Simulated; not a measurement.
A nudged elastic band was laid between two geometries of AlCl2H3Si + H2 (9 atoms, charge 0, multiplicity 1).

Level of theory: RKS B3LYP-D4/6-31G* in the program.

| Quantity | Value |
| --- | --- |
| movable images | 5 |
| climbing image | yes |
| spring | 5.0 eV/Å² |
| optimiser | quadratic models (default) |
| start path | through a guess of the saddle point |
| force threshold | 0.05 eV/Å |
| iteration limit | 60 |
| end points | relaxed |

Initial state:

```xyz
9
Properties=species:S:1:pos:R:3
Al -0.462 1.060 -0.373
Si 1.456 -0.441 -0.387
Cl -1.952 0.978 -1.866
Cl -0.677 2.580 1.078
H -1.673 -1.166 1.382
H -2.289 -0.750 1.345
H 2.572 0.172 -1.160
H 1.928 -0.695 1.001
H 1.097 -1.738 -1.021
```

Final state:

```xyz
9
Properties=species:S:1:pos:R:3
Al -1.563 0.798 0.236
Si 1.311 -0.785 -0.136
Cl -1.733 0.802 -1.876
Cl -0.503 2.411 1.107
H -0.097 -0.560 0.362
H -2.517 -0.091 1.108
H 1.708 0.402 -0.919
H 2.139 -0.964 1.078
H 1.253 -2.013 -0.960
```

Task: Which bonds break or form, and what moves?

Result: Bonds broken: Al1–Si2, H5–H6. Bonds formed: Al1–H6, Si2–H5. AlCl2H3Si + H2 becomes AlCl2H + H4Si.

Task: What energy profile does the band end with?

Result: The forces met the threshold. The highest image is number 3 of 0 to 6, 1.56 eV above the first end and 1.82 eV above the last; the last end lies 0.26 eV below the first. A vibrational analysis at the climbing image gives one clearly imaginary mode, 1360i cm⁻¹: a first-order saddle point. The orbitals stay closed-shell, which can raise the energy where a bond breaks towards radicals; this wasn't checked here.

| image | path coordinate (Å) | energy (eV) | Al1–Si2 (Å) | H5–H6 (Å) | Al1–H6 (Å) |
| --- | --- | --- | --- | --- | --- |
| 0 | 0.00 | 0.00 | 2.44 | 0.74 | 3.09 |
| 1 | 0.70 | 0.03 | 2.43 | 0.75 | 2.67 |
| 2 | 1.40 | 0.39 | 2.42 | 0.76 | 2.15 |
| 3 | 2.10 | 1.56 | 2.62 | 1.12 | 1.72 |
| 4 | 2.60 | 0.56 | 2.86 | 1.64 | 1.59 |
| 5 | 3.10 | -0.15 | 3.15 | 2.15 | 1.56 |
| 6 | 3.60 | -0.26 | 3.30 | 2.57 | 1.57 |

Task: What is the geometry of the highest image?

Result: 
```xyz
9
Properties=species:S:1:pos:R:3:forces:R:3
Al -1.015 0.832 -0.013 -0.01 0.02 -0.01
Si 1.132 -0.660 -0.129 0.00 -0.03 0.01
Cl -1.902 0.875 -1.917 0.02 0.00 0.03
Cl -0.605 2.526 1.160 0.00 -0.03 -0.02
H -0.664 -0.646 0.632 -0.02 0.00 0.01
H -1.711 -0.409 0.948 0.01 0.00 -0.01
H 1.909 0.311 -0.951 0.01 0.02 -0.01
H 1.854 -0.894 1.150 0.00 0.01 0.00
H 1.003 -1.936 -0.879 0.00 0.01 0.00
```

Task: What are the harmonic wavenumbers there?

Result: 1360i, 65, 78, 123, 171, 342, 409, 412, 470, 493, 613, 805, 902, 919, 942, 1106, 1586, 1878, 2224, 2251, 2262 cm⁻¹.

Time of the run: 100 s on 2 threads of Intel(R) Xeon(R) Platinum 8375C CPU @ 2.90GHz (Ice Lake), on a shared host, peak memory 0.21 GiB.
